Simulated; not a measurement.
PBE against PBE0 for Ru(O)4, multiplicity 1. Each level is taken at its own relaxed geometries (where no basis is named, def2-TZVP with def2 ECPs; DFT functionals carry a dispersion term only where D3 is named).

The structure compared is the lowest at PBE0 among those that both levels reach and that pass the checks made (modes over 15 cm⁻¹, clear bonding, no singlet with degenerate open orbitals and, where defined, T1 under 0.022 for singlets or 0.03 for open shells and <S²> within 0.1 of the pure value). Its geometry at PBE0:

```xyz
5

Ru     0.0000     0.0000     0.0000
O      1.1693     0.6709    -0.9741
O      0.7253    -0.8481     1.2332
O     -0.9468    -1.0301    -0.8993
O     -0.9479     1.2074     0.6403
```
Charge 0, spin multiplicity 1.

| quantity | PBE | PBE0 | PBE − PBE0 |
|---|---|---|---|
| mean O–Ru bond (Å) | 1.694 | 1.663 | +0.031 |
| highest mode (cm⁻¹) | 958 | 1028 | -70 |
| harmonic zero-point energy (kcal/mol) | 7.88 | 8.47 | -0.59 |

From some starts the two end differently, for example:
- positions of Ru1 and O5 exchanged: PBE gives formed O–O (bonds: 1 O–O, 4 O–Ru) (C2v minimum); PBE0 gives lost Ru–O; formed O–O (bonds: 1 O–O, 3 O–Ru) (Cs minimum, +59.7 kcal/mol above the structure compared).

The ab initio and DFT runs are restricted. Only some starts were tried; other isomers or loose complexes may lie lower. Modes are matched by rank, not by symmetry. 

PBE0 is itself an approximate functional, so these are differences between two approximations. Differences are taken before rounding.
Like structures have the same bonds, angles within 12° and torsions within 30°; open shells and d-metal species must also agree within 0.045 Å and 12 % in the top mode, and such a diatomic may not be both longer by over 0.015 Å and stiffer by over 3 % at one level, to screen out the grossest mismatches of electronic state.
Bonds are judged by distance (1.2 times the sum of covalent radii, 1.32 for bridging hydrogen, 1.5 where pieces are held stiffly; atoms across a flat four-ring of two O, N, S or halogen bridges, and doubly bridged s-block atoms, are not joined).
